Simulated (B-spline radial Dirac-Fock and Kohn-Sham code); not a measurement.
**Electron momentum distribution of Rn⁵⁷⁺: Compton profiles**

System: radon as Rn⁵⁷⁺ in the configuration [Ar] 3d10 4s1.

Calculated with an atomic code on a B-spline grid, using the impulse approximation on configuration-average Dirac-Fock orbitals. pz is in atomic units of momentum; subshell profiles are per electron, for a selection of subshells; open shells are spread over both j values by their weights.

| pz | J total | J 2p1/2 | J 3d5/2 | J 4s1/2 |
| --- | --- | --- | --- | --- |
| 0 | 0.8892 | 0.0142 | 0.0263 | 0.104 |
| 0.57 | 0.8862 | 0.0142 | 0.0263 | 0.102 |
| 0.81 | 0.8832 | 0.0142 | 0.0263 | 0.0995 |
| 1.2 | 0.8763 | 0.0142 | 0.0263 | 0.0946 |
| 1.6 | 0.8669 | 0.0142 | 0.0263 | 0.0880 |
| 2.3 | 0.8458 | 0.0142 | 0.0263 | 0.0740 |
| 3.3 | 0.8097 | 0.0142 | 0.0263 | 0.0524 |
| 4.6 | 0.7608 | 0.0142 | 0.0263 | 0.0299 |
| 6.6 | 0.6906 | 0.0141 | 0.0260 | 0.0158 |
| 9.3 | 0.5917 | 0.0140 | 0.0247 | 0.0144 |
| 13 | 0.4403 | 0.0135 | 0.0204 | 0.00742 |
| 19 | 0.2522 | 0.0119 | 0.0112 | 0.00176 |
| 27 | 0.1258 | 0.00882 | 0.00365 | 0.00131 |
| 38 | 0.05505 | 0.00493 | 0.000686 | 0.000262 |
| 54 | 0.02146 | 0.00184 | 7.30e-05 | 5.48e-05 |
| 76 | 0.008292 | 0.000498 | 5.64e-06 | 4.65e-05 |

J(0) = 0.8892. The 3p3/2 subshell gives the largest part, 18 %.

Mean momentum ⟨p⟩ by subshell (a.u.): 1s1/2 98.3, 2s1/2 35.1, 2p1/2 45.8, 2p3/2 38.3, 3s1/2 18.1, 3p1/2 21.4, 3p3/2 19.3, 3d3/2 23.0, 3d5/2 22.3, 4s1/2 11.5.
